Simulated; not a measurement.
The numbers below are computed, except where a source is named.
Ionisation ladder of radon, from Rn XI to Rn XIV. Each ion is in the ground configuration listed by NIST, and IE = E(next ion) - E(this ion). Level of theory: scalar-relativistic Kohn-Sham, r2SCAN, spin-unpolarised, spherical densities, finite nucleus; meta-GGA in the generalised Kohn-Sham scheme; Fermi nuclear charge, rms radius 5.6915 fm (a radial shooting solver on a logarithmic mesh with Libxc functionals).

[
 {"species": "Rn XI", "configuration": "[Xe] 4f14 5d8", "E (hartree)": "-23522.8601", "IE, Delta-SCF (eV)": "200.07", "-e(HOMO) (eV)": "189.34", "HOMO": "5d", "<r> HOMO (bohr)": "0.999", "IE, NIST (eV)": "195", "kind": "theory", "error (eV)": "+5.1"},
 {"species": "Rn XII", "configuration": "[Xe] 4f14 5d7", "E (hartree)": "-23515.5076", "IE, Delta-SCF (eV)": "222.09", "-e(HOMO) (eV)": "211.10", "HOMO": "5d", "<r> HOMO (bohr)": "0.983", "IE, NIST (eV)": "218", "kind": "theory", "error (eV)": "+4.1"},
 {"species": "Rn XIII", "configuration": "[Xe] 4f14 5d6", "E (hartree)": "-23507.3461", "IE, Delta-SCF (eV)": "244.60", "-e(HOMO) (eV)": "233.38", "HOMO": "5d", "<r> HOMO (bohr)": "0.968", "IE, NIST (eV)": "240", "kind": "theory", "error (eV)": "+4.6"},
 {"species": "Rn XIV", "configuration": "[Xe] 4f14 5d5", "E (hartree)": "-23498.3572", "IE, Delta-SCF (eV)": "267.59", "-e(HOMO) (eV)": "256.16", "HOMO": "5d", "<r> HOMO (bohr)": "0.954", "IE, NIST (eV)": "264", "kind": "theory", "error (eV)": "+3.6"}
]

Reference values: NIST Atomic Spectra Database (exp. = measured, semi-emp. = semi-empirical, theory = theoretical value adopted there). The ionisation energy per charge of the ion left behind rises most, in proportion, at Rn XII ([Xe] 4f14 5d7), from 18.188 to 18.507 eV. Spin polarisation and multiplet splitting are left out, so open shells lie too high by an amount that depends on their filling. Spin-orbit splitting is averaged out at the scalar-relativistic level.

Beside tabulated values, note that spin-unpolarised runs miss the spin-polarisation part of the exchange energy of open shells, and scalar-relativistic runs lack spin-orbit coupling.

Time and hardware: 5 timed runs behind this took 0.16 to 5.4 s of wall time each (median 0.17 s), on one thread (processor not recorded).
